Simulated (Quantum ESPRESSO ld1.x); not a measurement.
The numbers below are computed, except where a source is named.
The gadolinium ion Gd53+, configuration [Ne] 3s1.

Code: ld1.x of Quantum ESPRESSO 7.5. Model: scalar-relativistic Kohn-Sham, LDA (Slater exchange, Perdew-Wang correlation), spin-polarised, spherical densities, point nucleus; open shells are filled with parallel spins first.

Energy parts (eV):
| part | energy |
|---|---|
| total | -223623.4 |
| kinetic | 244743.4 |
| electron-nucleus | -485262.6 |
| Hartree | 19880.8 |
| exchange-correlation | -2985.0 |

Orbitals (lengths in bohr, moments of r in powers of bohr; <r^-3> diverges for s and p1/2; r(90%) holds 90 % of the orbital's charge):
| orbital | occ. | eigenvalue (eV) | <r^2> | r(90%) | <r> | <r^-3> |
|---|---|---|---|---|---|---|
| 1s up | 1 | -54121.8 | 0.0006544 | 0.0396 | 0.02190 | - |
| 1s down | 1 | -54117.8 | 0.0006545 | 0.0396 | 0.02190 | - |
| 2s up | 1 | -12087.2 | 0.009929 | 0.142 | 0.09182 | - |
| 2s down | 1 | -12082.9 | 0.009920 | 0.142 | 0.09178 | - |
| 2p up | 3 | -11222.7 | 0.007926 | 0.131 | 0.08076 | 11830 |
| 2p down | 3 | -11218.8 | 0.007918 | 0.131 | 0.08073 | 11840 |
| 3s up | 1 | -4992.84 | 0.05464 | 0.318 | 0.2191 | - |
| 3s down | 0 | -4966.64 | 0.05461 | 0.318 | 0.2190 | - |

The highest occupied level is 3s up at -4992.8 eV. Spin moment in Bohr magnetons: 1. For comparison, the ionisation energy in NIST's Atomic Spectra Database is 5025 eV (theoretical). In exact Kohn-Sham theory the highest level is minus the ionisation energy, but local and semilocal functionals leave it too shallow, through self-interaction and a potential that decays too fast; potentials with the right tail come closer.

Cost: the run behind this took 1.2 s on one thread (processor not recorded).
